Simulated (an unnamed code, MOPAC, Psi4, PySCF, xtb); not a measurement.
Two geometries of oxalic acid, SMILES O=C(O)C(=O)O, relaxed at B3LYP-D3(BJ)/def2-SVP with one dihedral held; other torsions can differ between them too.

Structure A

```
8

O     -1.0088     0.9000    -1.1246
C     -0.7601     0.2456     0.0117
O     -1.5533     0.0606     0.8934
C      0.6995    -0.2461     0.0392
O      0.9476    -0.9010     1.1754
O      1.4928    -0.0611    -0.8423
H     -1.9380     1.1864    -1.0894
H      1.8766    -1.1878     1.1404
```

Structure B

```
8

O     -1.1287     0.6733    -1.2282
C     -0.7216     0.3394     0.0206
O     -1.3896     0.4349     1.0053
C      0.7238    -0.1955     0.0377
O      0.9451    -0.9940     1.0823
O      1.5462     0.1242    -0.7797
H     -0.9363     1.5977    -1.4418
H      1.8798    -1.2637     1.0472
```

**Question.** Which is lower in energy at the level CCSD(T) on RHF/cc-pVTZ, frozen core // B3LYP-D3(BJ)/def2-SVP run with the unnamed code, and by how much?

**Answer.** A is lower, by 46.63 kJ/mol (dihedral O3–C2–O1–H7: 0° in A, 90° in B).

E(B) − E(A) in kJ/mol at the other levels, on the same two geometries: B3LYP/def2-TZVP // B3LYP-D3(BJ)/def2-SVP (Psi4) 46.95; B3LYP-D3(BJ)/def2-TZVP // B3LYP-D3(BJ)/def2-SVP (Psi4) 46.70; PBE/def2-TZVP // B3LYP-D3(BJ)/def2-SVP (Psi4) 49.81; PBE-D3(BJ)/def2-TZVP // B3LYP-D3(BJ)/def2-SVP (Psi4) 49.67; r2SCAN/def2-TZVP // B3LYP-D3(BJ)/def2-SVP (Psi4) 50.68; RHF/cc-pVTZ // B3LYP-D3(BJ)/def2-SVP (unnamed code) 41.69; MP2 on RHF/cc-pVTZ, frozen core // B3LYP-D3(BJ)/def2-SVP (unnamed code) 49.23; CCSD on RHF/cc-pVTZ, frozen core // B3LYP-D3(BJ)/def2-SVP (unnamed code) 45.30; PM7, restricted, heats of formation // B3LYP-D3(BJ)/def2-SVP (MOPAC) 25.94; PM3, restricted, heats of formation // B3LYP-D3(BJ)/def2-SVP (MOPAC) 24.43; GFN1-xTB // B3LYP-D3(BJ)/def2-SVP (xtb) 46.79; restricted B3LYP/6-31G*, spherical d // B3LYP-D3(BJ)/def2-SVP (PySCF) 52.62; restricted B3LYP/LANL2DZ // B3LYP-D3(BJ)/def2-SVP (PySCF) 43.14; restricted LDA (SVWN5)/6-31G*, spherical d // B3LYP-D3(BJ)/def2-SVP (PySCF) 57.85; restricted Hartree-Fock/STO-3G // B3LYP-D3(BJ)/def2-SVP (PySCF) 41.47.
